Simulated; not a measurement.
## Relaxing a trial structure of C6H3Ga

The starting geometry of this gas-phase singlet was optimised with GFN2-xTB.

```xyz
10

C     1.8021   -0.4717    0.0082
C     1.0331   -0.1353   -0.8583
C     0.1753    0.2488   -1.8342
C    -0.6050    0.5905   -2.7061
C    -1.4166    1.0362   -3.7693
C    -2.7306    0.7227   -3.8052
Ga   -3.2080   -0.4564   -2.0586
H     2.4684   -0.7672    0.7609
H    -0.8875    1.6289   -4.5181
H    -3.2588    1.1215   -4.6789
```

Problem. Where would you expect an optimisation with PBE0-D4/def2-SVP to take it?

Solution. It keeps its bonds.

The energy falls by 0.11 eV over 11 steps:

```tsv
step	E − E(last) (eV)
1	0.107
2	0.019
3	0.006
4	0.003
5	0.000
7	0.000
8	0.000
9	0.000
10	0.000
11	0.000
```

Final geometry (Å):

```xyz
10

C     1.8343   -0.4857    0.0449
C     1.0849   -0.1281   -0.8460
C     0.2405    0.2714   -1.8444
C    -0.5222    0.6254   -2.7351
C    -1.4068    1.0380   -3.7714
C    -2.7211    0.7077   -3.7707
Ga   -3.3793   -0.4325   -2.1779
H     2.4961   -0.8007    0.8305
H    -0.9446    1.6411   -4.5681
H    -3.3094    1.0813   -4.6214
```

No frequencies were run, so the end isn't proven a minimum. Run with an electronic-structure code, 39 s on 2 threads of Arm Neoverse V2, with other jobs on the host.
